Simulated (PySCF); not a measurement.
In(Cl)(OH)2(OH2) (ClH4InO3), SMILES O.[OH][In]([OH])[Cl] (of its parts, which are bonded in the computed structure), neutral, multiplicity 1.

Geometry optimised at PBE0-D3(BJ)/def2-SVP. The geometry has at least one imaginary mode, so it is a saddle point at that level. The structure was generated by enumeration; whether it is a known compound was not checked. The def2 effective core potentials stand for the cores of In; spin–orbit coupling is left out. The values are those of a single conformer.

These are PBE/def2-TZVP in PySCF values and carry that method's errors.

Symmetry labels are those of the subgroup Cs that the program uses (full group Cs).

Computed valence orbital energies around the gap with their symmetry:
| orbital | symmetry | energy (eV) |
|---|---|---|
| HOMO−7 | A' | -9.66 |
| HOMO−6 | A' | -9.16 |
| HOMO−5 | A" | -8.01 |
| HOMO−4 | A' | -7.81 |
| HOMO−3 | A' | -7.42 |
| HOMO−2 | A" | -7.23 |
| HOMO−1 | A' | -6.97 |
| HOMO | A" | -6.88 |
| LUMO | A' | -2.65 |
| LUMO+1 | A' | -0.75 |
| LUMO+2 | A" | -0.33 |
| LUMO+3 | A' | -0.01 |
